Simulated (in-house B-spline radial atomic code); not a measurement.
Ac VI (Ac5+): [Xe] 4f14 5d10 5g1 6s1 6p4 (an excited or competing configuration)

All numbers are computed (Dirac-Hartree-Fock, average of configuration; Fermi nucleus of rms radius 5.66974 fm) with an all-electron radial atomic-structure program (B-spline basis), not measured.

Screening seen three ways: the hydrogenic charge with the same mean radius, Z_r = [3n² - l(l+1)]/(2<r>), the one with the same energy, Z_e = n√(-2ε), and Slater's rules. Values are occupation-weighted means over j. An effective charge above Z reflects the relativistic contraction of the inner shells.

| shell | electrons | ε (eV) | <r> (bohr) | Z_r | Z_e | Slater |
| --- | --- | --- | --- | --- | --- | --- |
| 1s | 2 | -107580 | 0.01433 | 104.66 | 88.92 | 88.70 |
| 2s | 2 | -20069 | 0.05943 | 100.96 | 76.81 | 84.85 |
| 2p | 6 | -17135 | 0.05492 | 91.05 | 70.98 | 84.85 |
| 3s | 2 | -5129.1 | 0.1544 | 87.41 | 58.25 | 77.75 |
| 3p | 6 | -4282.4 | 0.1572 | 79.49 | 53.22 | 77.75 |
| 3d | 10 | -3389.5 | 0.1443 | 72.75 | 47.35 | 67.85 |
| 4s | 2 | -1362.5 | 0.3373 | 71.15 | 40.03 | 61.25 |
| 4p | 6 | -1077.4 | 0.3594 | 63.99 | 35.59 | 61.25 |
| 4d | 10 | -740.66 | 0.3762 | 55.83 | 29.51 | 49.85 |
| 4f | 14 | -392.04 | 0.3782 | 47.59 | 21.47 | 38.45 |
| 5s | 2 | -350.97 | 0.7196 | 52.11 | 25.39 | 31.35 |
| 5p | 6 | -261.01 | 0.8012 | 45.56 | 21.90 | 31.35 |
| 5d | 10 | -149.74 | 0.95 | 36.32 | 16.59 | 17.85 |
| 6s | 1 | -102 | 1.542 | 35.02 | 16.43 | 11.45 |
| 6p | 4 | -75.314 | 1.789 | 29.62 | 14.12 | 11.45 |
| 5g | 1 | -20.019 | 4.339 | 6.34 | 6.07 | - |

The least bound orbital is 5g7/2 at -20.01 eV, and it is also the most diffuse (<r> = 4.343 bohr).

Spin-orbit splittings of the orbital energies (j = l + 1/2 above j = l - 1/2 when positive): 2p 3254 eV, 3p 751.2 eV, 3d 153.7 eV, 4p 194.9 eV, 4d 36.43 eV, 4f 9.067 eV, 5p 43.82 eV, 5d 6.566 eV, 6p 8.742 eV, 5g -0.01287 eV.

For the 1s electron the small component carries 11.8 % of the norm, the zero-frequency Breit interaction raises the level by 455 eV, self-energy by 306.4 eV, and vacuum polarisation lowers it by 72.86 eV.

The calculation behind this needed 1.6 s on one thread (processor not recorded).
